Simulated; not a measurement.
C$_{3}$H$_{9}$ClGaN (`CC[N](C)[GaH][Cl]`). The species carries charge 0 and has multiplicity 1. The geometry is a stationary point of PBE0-D4/def2-TZVP. It is one conformer, not always the lowest.

```xyz
15

C    -1.084    0.296   -1.500
C     0.092   -0.463   -0.906
N     0.383   -0.120    0.470
C     0.968    1.185    0.662
Ga    0.034   -1.209    1.870
Cl   -0.852   -3.097    1.343
H    -1.248   -0.008   -2.536
H    -0.917    1.376   -1.496
H    -1.997    0.090   -0.935
H     0.990   -0.282   -1.516
H    -0.111   -1.536   -0.961
H     1.898    1.291    0.086
H     1.211    1.348    1.715
H     0.296    1.997    0.355
H     0.338   -0.868    3.349
```

Q: What is the dipole moment at r2SCAN/def2-TZVPP? (Estimate.)

A: the program gave: 2.55 D, with components (0.93, 2.33, -0.44) D in this frame, pointing from negative to positive charge.

Q: And with PBE, B3LYP, ωB97M-V? (Best estimate.)

A: the program gave: PBE 2.50 D, B3LYP 2.48 D, ωB97M-V 2.40 D.

Q: Give the Mulliken charges with r2SCAN, B3LYP, ωB97M-V in def2-TZVPP. (An estimate is asked.)

A: Computed: 
```json
{"atom": "C1", "r2SCAN": "-0.14", "B3LYP": "-0.24", "ωB97M-V": "-0.28"}
{"atom": "C2", "r2SCAN": "0.07", "B3LYP": "-0.01", "ωB97M-V": "-0.11"}
{"atom": "N3", "r2SCAN": "-0.22", "B3LYP": "-0.19", "ωB97M-V": "-0.23"}
{"atom": "C4", "r2SCAN": "-0.05", "B3LYP": "-0.17", "ωB97M-V": "-0.23"}
{"atom": "Ga5", "r2SCAN": "0.33", "B3LYP": "0.32", "ωB97M-V": "0.30"}
{"atom": "Cl6", "r2SCAN": "-0.31", "B3LYP": "-0.31", "ωB97M-V": "-0.29"}
{"atom": "H7", "r2SCAN": "0.04", "B3LYP": "0.08", "ωB97M-V": "0.10"}
{"atom": "H8", "r2SCAN": "0.04", "B3LYP": "0.07", "ωB97M-V": "0.09"}
{"atom": "H9", "r2SCAN": "0.05", "B3LYP": "0.08", "ωB97M-V": "0.10"}
{"atom": "H10", "r2SCAN": "0.02", "B3LYP": "0.06", "ωB97M-V": "0.09"}
{"atom": "H11", "r2SCAN": "0.04", "B3LYP": "0.07", "ωB97M-V": "0.10"}
{"atom": "H12", "r2SCAN": "0.05", "B3LYP": "0.09", "ωB97M-V": "0.11"}
{"atom": "H13", "r2SCAN": "0.05", "B3LYP": "0.09", "ωB97M-V": "0.10"}
{"atom": "H14", "r2SCAN": "0.06", "B3LYP": "0.09", "ωB97M-V": "0.11"}
{"atom": "H15", "r2SCAN": "-0.02", "B3LYP": "-0.02", "ωB97M-V": "0.02"}
```

B3LYP here is the variant with VWN-RPA as its local correlation; programs differ in this.

Wall-clock times of runs on this molecule (15 atoms): wB97M-V/def2-TZVPP single point, 4.3 s; PBE0-D4/def2-TZVPP single point, 5.5 s; PBE0-D4/def2-TZVP relaxation, 23 s. They ran on one NVIDIA H100 GPU, with 2 threads of AMD EPYC 7R13. The hosts and some GPUs were shared, and the program was a development build.
